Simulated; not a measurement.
C6H18P2Pd⁻, that is Pd(dmpe)H2 with one electron more. Charge -1, multiplicity 2. Geometry PBE0-D4/def2-SVP, that of the neutral singlet; atoms count from 1.

Cartesian coordinates in Å:
```
Pd -0.4791 1.6914 -0.8764
P 0.2480 1.0169 1.2186
C 2.0197 1.3316 1.5715
C -0.5623 1.5046 2.7850
C 0.1403 -0.8428 1.2687
C 0.5078 -1.4403 -0.0865
P -0.3805 -0.5493 -1.4610
C -1.9967 -1.4128 -1.5281
C 0.4680 -1.1763 -2.9558
H 2.3469 0.8541 2.5085
H 2.1770 2.4180 1.6377
H 2.6308 0.9603 0.7362
H -0.1283 0.9886 3.6560
H -1.6364 1.2787 2.7212
H -0.4549 2.5914 2.9120
H -0.9071 -1.0823 1.5214
H 0.7661 -1.2539 2.0790
H 0.3065 -2.5244 -0.1224
H 1.5860 -1.3089 -0.2830
H -1.8805 -2.5008 -1.6541
H -2.5601 -1.2072 -0.6066
H -2.5780 -1.0052 -2.3679
H 0.4923 -2.2769 -2.9895
H -0.0565 -0.7940 -3.8432
H 1.4951 -0.7848 -2.9786
H -0.9369 2.2792 -2.2781
H -0.6271 3.2448 -0.5846
```

In the def2 sets Pd takes a core potential; there is no spin–orbit coupling. The highest occupied level of the charge -1 doublet lies above zero (up to 2.18 eV). By energy differences it is unbound by 0.91 eV (vertical, against the charge 0 singlet, at PBE0-D4/def2-TZVP) and held by the finite basis.

Q: Estimate the Mulliken populations from the PBE0/def2-TZVP orbitals of the program.

A: 
```json
{"atom": "Pd1", "charge (e)": "-0.82", "spin (α − β)": "0.59", "d electrons": "8.86"}
{"atom": "P2", "charge (e)": "0.11", "spin (α − β)": "0.27", "d electrons": "–"}
{"atom": "C3", "charge (e)": "-0.31", "spin (α − β)": "-0.11", "d electrons": "–"}
{"atom": "C4", "charge (e)": "-0.34", "spin (α − β)": "-0.09", "d electrons": "–"}
{"atom": "C5", "charge (e)": "-0.24", "spin (α − β)": "-0.03", "d electrons": "–"}
{"atom": "C6", "charge (e)": "-0.24", "spin (α − β)": "-0.03", "d electrons": "–"}
{"atom": "P7", "charge (e)": "0.11", "spin (α − β)": "0.27", "d electrons": "–"}
{"atom": "C8", "charge (e)": "-0.31", "spin (α − β)": "-0.11", "d electrons": "–"}
{"atom": "C9", "charge (e)": "-0.34", "spin (α − β)": "-0.09", "d electrons": "–"}
{"atom": "H10", "charge (e)": "0.07", "spin (α − β)": "0.03", "d electrons": "–"}
{"atom": "H11", "charge (e)": "0.11", "spin (α − β)": "0.02", "d electrons": "–"}
{"atom": "H12", "charge (e)": "0.10", "spin (α − β)": "0.05", "d electrons": "–"}
{"atom": "H13", "charge (e)": "0.08", "spin (α − β)": "0.02", "d electrons": "–"}
{"atom": "H14", "charge (e)": "0.10", "spin (α − β)": "0.04", "d electrons": "–"}
{"atom": "H15", "charge (e)": "0.12", "spin (α − β)": "0.01", "d electrons": "–"}
{"atom": "H16", "charge (e)": "0.11", "spin (α − β)": "0.01", "d electrons": "–"}
{"atom": "H17", "charge (e)": "0.08", "spin (α − β)": "0.01", "d electrons": "–"}
{"atom": "H18", "charge (e)": "0.08", "spin (α − β)": "0.01", "d electrons": "–"}
{"atom": "H19", "charge (e)": "0.11", "spin (α − β)": "0.01", "d electrons": "–"}
{"atom": "H20", "charge (e)": "0.07", "spin (α − β)": "0.03", "d electrons": "–"}
{"atom": "H21", "charge (e)": "0.10", "spin (α − β)": "0.05", "d electrons": "–"}
{"atom": "H22", "charge (e)": "0.11", "spin (α − β)": "0.02", "d electrons": "–"}
{"atom": "H23", "charge (e)": "0.08", "spin (α − β)": "0.02", "d electrons": "–"}
{"atom": "H24", "charge (e)": "0.12", "spin (α − β)": "0.01", "d electrons": "–"}
{"atom": "H25", "charge (e)": "0.10", "spin (α − β)": "0.04", "d electrons": "–"}
{"atom": "H26", "charge (e)": "-0.07", "spin (α − β)": "-0.03", "d electrons": "–"}
{"atom": "H27", "charge (e)": "-0.07", "spin (α − β)": "-0.03", "d electrons": "–"}
```
Mulliken values depend strongly on the basis.

Q: Where does the spin sit?

A: Summed by element: Pd 0.59, P 0.53, C -0.46, H 0.34, of 1 unpaired in all. Largest on single atoms: Pd1 0.59, P2 0.27, P7 0.27.

Q: And the Mayer bond orders between heavy atoms (over 0.3)?

A: Pd1–P2 1.00 (2.32 Å); Pd1–P7 1.00 (2.32 Å); P2–C3 0.82 (1.83 Å); P2–C4 0.84 (1.83 Å); P2–C5 0.95 (1.86 Å); C5–C6 1.02 (1.53 Å); C6–P7 0.95 (1.86 Å); P7–C8 0.82 (1.83 Å); P7–C9 0.84 (1.83 Å).
